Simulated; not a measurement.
Correlation energies from several functionals, in hartree. Species: Tc [Kr] 4d5 5s2; Ru3+ [Kr] 4d5; Cu [Ar] 3d10 4s1; Bi [Hg] 6p3; F2+ [He] 2s2 2p3. Method: non-relativistic Kohn-Sham, exchange-only B88, spin-polarised, spherical densities, point nucleus; computed with a radial shooting solver on a logarithmic mesh with Libxc functionals. Every spin shell is full or empty, so the densities are truly spherical. Functionals are evaluated on that one density, not self-consistently.

PW92: Tc -3.9336; Ru3+ -3.9135; Cu -2.5412; Bi -8.6250; F2+ -0.48629
VWN5: Tc -3.9516; Ru3+ -3.9316; Cu -2.5534; Bi -8.6602; F2+ -0.48911
Wigner: Tc -2.1771; Ru3+ -2.1019; Cu -1.5119; Bi -4.4144; F2+ -0.27779
Chachiyo: Tc -3.8745; Ru3+ -3.8562; Cu -2.5012; Bi -8.5306; F2+ -0.47031
LYP: Tc -2.0757; Ru3+ -2.0483; Cu -1.3676; Bi -4.4747; F2+ -0.21816
P86: Tc -2.4412; Ru3+ -2.4157; Cu -1.5224; Bi -5.7191; F2+ -0.21384
AM05: Tc -3.6508; Ru3+ -3.6388; Cu -2.3380; Bi -8.1337; F2+ -0.43456
OP (B88): Tc -2.0001; Ru3+ -1.9843; Cu -1.3164; Bi -4.3834; F2+ -0.22029
SCAN: Tc -2.1577; Ru3+ -2.1206; Cu -1.3630; Bi -5.1205; F2+ -0.19576
B95: Tc -2.5920; Ru3+ -2.5939; Cu -1.5965; Bi -6.3061; F2+ -0.22165
Tao-Mo: Tc -2.0599; Ru3+ -2.0525; Cu -1.2751; Bi -4.9732; F2+ -0.16733

Timing: 5 timed runs behind this took 0.14 to 0.48 s of wall time each (median 0.31 s), on one thread (processor not recorded).
